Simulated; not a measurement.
The uranium ion U+, configuration [Rn] 5f3 7s2 (the NIST ground configuration).

Calculated with a radial shooting solver on a logarithmic mesh with Libxc functionals: Dirac Kohn-Sham, exchange-only LDA, spin-unpolarised, spherical densities, finite nucleus; open shells fill j = l - 1/2 first; Fermi nuclear charge, rms radius 5.8571 fm.

Energy parts (hartree):
part                   energy
total             -28040.9533
kinetic            34284.4489
electron-nucleus  -72314.5800
Hartree            10443.3969
exchange            -454.2191

Orbitals (lengths in bohr, moments of r in powers of bohr; r(max) is where P^2 peaks):
| orbital | occ. | eigenvalue (hartree) | r(max) | <r^4> | <r> | <r^2> |
|---|---|---|---|---|---|---|
| 1s1/2 | 2 | -4246.915 | 0.008138 | 1.968e-07 | 0.01367 | 0.0002625 |
| 2s1/2 | 2 | -793.4397 | 0.04861 | 0.00002669 | 0.05659 | 0.003865 |
| 2p1/2 | 2 | -766.1580 | 0.03465 | 0.00001522 | 0.04578 | 0.002659 |
| 2p3/2 | 4 | -625.6796 | 0.04359 | 0.00002873 | 0.05600 | 0.003823 |
| 3s1/2 | 2 | -200.4147 | 0.1372 | 0.0009497 | 0.1473 | 0.02500 |
| 3p1/2 | 2 | -187.7841 | 0.1269 | 0.0008034 | 0.1383 | 0.02243 |
| 3p3/2 | 4 | -155.4259 | 0.1446 | 0.001276 | 0.1567 | 0.02855 |
| 3d3/2 | 4 | -135.0181 | 0.1112 | 0.0008077 | 0.1351 | 0.02142 |
| 3d5/2 | 6 | -128.4450 | 0.1159 | 0.0009223 | 0.1405 | 0.02305 |
| 4s1/2 | 2 | -51.16286 | 0.3053 | 0.01931 | 0.3204 | 0.1160 |
| 4p1/2 | 2 | -45.43592 | 0.3010 | 0.01962 | 0.3185 | 0.1156 |
| 4p3/2 | 4 | -36.99158 | 0.3356 | 0.02996 | 0.3552 | 0.1433 |
| 4d3/2 | 4 | -27.75873 | 0.3233 | 0.03145 | 0.3519 | 0.1427 |
| 4d5/2 | 6 | -26.20475 | 0.3333 | 0.03536 | 0.3629 | 0.1515 |
| 4f5/2 | 6 | -14.06019 | 0.2831 | 0.03784 | 0.3522 | 0.1454 |
| 4f7/2 | 8 | -13.65541 | 0.2875 | 0.04005 | 0.3576 | 0.1498 |
| 5s1/2 | 2 | -11.53093 | 0.6343 | 0.3496 | 0.6679 | 0.4990 |
| 5p1/2 | 2 | -9.29726 | 0.6523 | 0.4202 | 0.6946 | 0.5421 |
| 5p3/2 | 4 | -7.28929 | 0.7248 | 0.6495 | 0.7745 | 0.6735 |
| 5d3/2 | 4 | -4.00188 | 0.7844 | 1.116 | 0.8691 | 0.8583 |
| 5d5/2 | 6 | -3.70485 | 0.8085 | 1.272 | 0.8976 | 0.9156 |
| 5f5/2 | 3 | -0.35304 | 1.058 | 16.48 | 1.462 | 2.664 |
| 5f7/2 | 0 | -0.32243 | 1.079 | 19.40 | 1.509 | 2.857 |
| 6s1/2 | 2 | -1.97023 | 1.352 | 8.466 | 1.475 | 2.429 |
| 6p1/2 | 2 | -1.32345 | 1.475 | 13.82 | 1.648 | 3.052 |
| 6p3/2 | 4 | -0.99367 | 1.671 | 24.01 | 1.886 | 4.002 |
| 7s1/2 | 2 | -0.33597 | 3.319 | 358.3 | 3.738 | 15.63 |

The highest occupied level is 7s1/2 at -9.142 eV. For comparison, the ionisation energy in NIST's Atomic Spectra Database is 11.6 eV (measured). In exact Kohn-Sham theory the highest level is minus the ionisation energy, but local and semilocal functionals leave it too shallow, through self-interaction and a potential that decays too fast; potentials with the right tail come closer. The electron density at the nucleus is 6.108e+06 e/bohr^3.

Beside tabulated values, note that spin-unpolarised runs miss the spin-polarisation part of the exchange energy of open shells.

Run time: the calculation behind this needed 0.26 s of wall time on one thread (processor not recorded).
